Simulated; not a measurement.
Basis-set extrapolation for `C=CC(=O)OCC` (PBE0-D4/def2-TZVP geometry, frozen core). Multiplicity 1, RHF reference.

```tsv
	def2-TZVPP	def2-QZVPP
HF	-343.858279	-343.873823
MP2 correlation	-1.279878	-1.369660
CCSD(T) correlation	-1.378152	not run
```

Energies in hartree. Use E(X) = E(∞) + A·exp(−7.88·√X) for Hartree–Fock and E(X) = E(∞) + B·X^(−2.97) for correlation, with X = 3 and 4, and add CCSD(T) minus MP2 of the smaller set to the MP2 limit.

What is the CCSD(T) energy at the basis-set limit?

HF limit: -343.873823 + (-0.015544) × 0.13774 = -343.87596. MP2 limit: -1.369660 + (-0.089782) × 0.74074 = -1.43617. Higher-order term: -1.378152 − (-1.279878) = -0.09827. Total: -345.41040 hartree, 4.73 eV below CCSD(T)/def2-TZVPP.

Wall-clock time of a run on this molecule: PBE0-D4/def2-TZVP relaxation, 29 s. It ran on one NVIDIA H100 GPU, with 2 threads of AMD EPYC 7R13. Shared host and GPU; development build.
